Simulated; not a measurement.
`[F][GeH2][Cl]`. The species carries charge 0 and has multiplicity 1.

Z-matrix (Å, degrees):
```
Ge
F 1 1.730
Cl 1 2.133 2 106.4
H 1 1.528 2 107.1 3 -116.6
H 1 1.528 2 107.1 3 116.6
```

(1) List the harmonic frequencies (cm⁻¹, unscaled) at PBE0-D4/def2-TZVP. (Best estimate.)

(2) Is this a minimum?

(3) Give the ideal-gas thermochemistry at 298.15 K and 1 bar (rigid rotor, harmonic oscillator; point group Cs, symmetry number 1).

(4) Rotational constants (cm⁻¹)?

Answers

(1) The calculation gave: 194, 443, 551, 644, 713, 797, 854, 2198, 2214.

(2) Yes, all 9 modes are real.

(3) Zero-point energy 51.5 kJ/mol; H(298) − E = 65.1 kJ/mol; entropy 294.9 J/(mol·K), of which translation 169.5, rotation 106.1, vibration 19.2; G(298) − E = -22.8 kJ/mol.

(4) 0.4212, 0.1154, 0.09407.

Wall-clock times of runs on this molecule (5 atoms): PBE0-D4/def2-TZVP relaxation, 13 s; PBE0-D4/def2-TZVP vibrational analysis, 28 s. They ran on 2 threads (processor not recorded). The program was a development build.
